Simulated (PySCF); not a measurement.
Cartesian coordinates in Å; atom numbers follow the order of the lines, from 1:
```xyz
13

Mo    0.491   -0.011    0.405
O     0.550    0.055    2.082
O     2.080   -0.083   -0.128
O    -0.336    1.502   -0.263
C    -0.262    2.898   -0.214
H    -0.331    3.259    0.826
H    -1.101    3.318   -0.790
H     0.683    3.255   -0.657
O    -0.433   -1.509   -0.154
C    -0.340   -2.900   -0.249
H     0.605   -3.201   -0.732
H    -1.180   -3.272   -0.855
H    -0.394   -3.363    0.750
```

Geometry: PBE0-D3(BJ)/def2-SVP; GIAO absolute shieldings from PySCF, gas phase, scalar relativity only through the core potential, averaged over equivalent atoms.

At KT2/pcSseg-1 (def2-TZVP on Mo) (172 basis functions, 30 s wall time on 1 thread of an Arm Neoverse V2, shared host):
```json
{"atoms": "O2/O3", "σ (ppm)": "-532.4"}
{"atoms": "O4/O9", "σ (ppm)": "72.4"}
{"atoms": "C5/C10", "σ (ppm)": "112.5"}
{"atoms": "H6/H7/H8/H11/H12/H13", "σ (ppm)": "26.66"}
```

Q: Predict the values at PBE0/pcSseg-1 (def2-TZVP on Mo) on the same geometry.

A: 
```csv
atoms,σ at PBE0/pcSseg-1 (def2-TZVP on Mo),change
O2/O3,-620.1,-87.7
O4/O9,89.9,+17.5
C5/C10,116.0,+3.5
H6/H7/H8/H11/H12/H13,26.91,+0.25
```

The largest change is at O2/O3 (oxygen bonded to Mo). Cost: 172 basis functions, 28 s wall time on 1 thread of an Arm Neoverse V2, shared host.

Mo is described by an effective core potential, so it has no shielding of its own here; spin–orbit effects on the atoms bonded to it, which can be large, are absent, and the values of these neighbours are rough.
